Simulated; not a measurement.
Relaxation path of [trisilane]+ (multiplicity 2). Calculation: PBE0/def2-TZVP, unrestricted.

```xyz
11

Si     1.8365     0.7209    -0.0270
Si     0.1663    -0.8945    -0.0788
Si    -1.9476    -0.0712     0.1259
H      3.2116     0.2160    -0.1568
H      1.6518     1.7003    -1.1157
H      1.7759     1.4368     1.2041
H      0.4558    -1.8855     0.9258
H      0.2805    -1.7034    -1.3623
H     -2.2898     0.8857    -0.9620
H     -2.1296     0.6820     1.3682
H     -3.0114    -1.0872     0.0786
```
Charge +1, spin multiplicity 2.

Energy above the end point at the optimiser's evaluations (trial steps that it rejected included):

(evaluation, kcal/mol): (1, 29.01); (2, 4.54); (3, 1.34); (4, 0.71); (5, 0.44); (6, 0.16); (7, 0.10); (8, 0.01); (9, 0.00); (10, 0.00); (11, 0.00)

Distances along the way (Å):

| evaluation | Si2–Si3 | Si1–Si2 | Si1–H6 |
|---|---|---|---|
| 1 | 2.28 | 2.32 | 1.43 |
| 3 | 2.43 | 2.53 | 1.47 |
| 5 | 2.41 | 2.45 | 1.47 |
| 7 | 2.47 | 2.44 | 1.48 |
| 9 | 2.45 | 2.45 | 1.48 |
| 11 | 2.45 | 2.45 | 1.48 |

Outcome: the intended bonds are there; first-order saddle, 75i cm⁻¹ (C2v). The symmetry of the start probably held the run here. Following the imaginary mode down leads 0.21 kcal/mol lower, to a minimum (same bonds; C2). No other multiplicity that converged ends lower. <S²> = 0.76.
